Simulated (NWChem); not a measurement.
```json
[
 {"": "A", "SMILES": "C[Si]Cl", "formula": "CH3ClSi, singlet", "geometry optimised at": "PBE0/def2-SVP"},
 {"": "B", "SMILES": "F[SiH2]Cl", "formula": "SiH2ClF", "geometry optimised at": "PBE0/def2-SVP"},
 {"": "C", "SMILES": "C[Si]I", "formula": "CH3ISi, singlet", "geometry optimised at": "PBE0/def2-SVP"},
 {"": "D", "SMILES": "I", "formula": "HI", "geometry optimised at": "PBE0/def2-SVP"}
]
```

Q: Rank by vertical ionisation energy (ΔSCF), lowest first, as NWChem gives it at PBE/def2-SVP; def2 core potentials past Kr.

A: C (8.38 eV), A (8.69 eV), D (10.51 eV), B (11.22 eV)
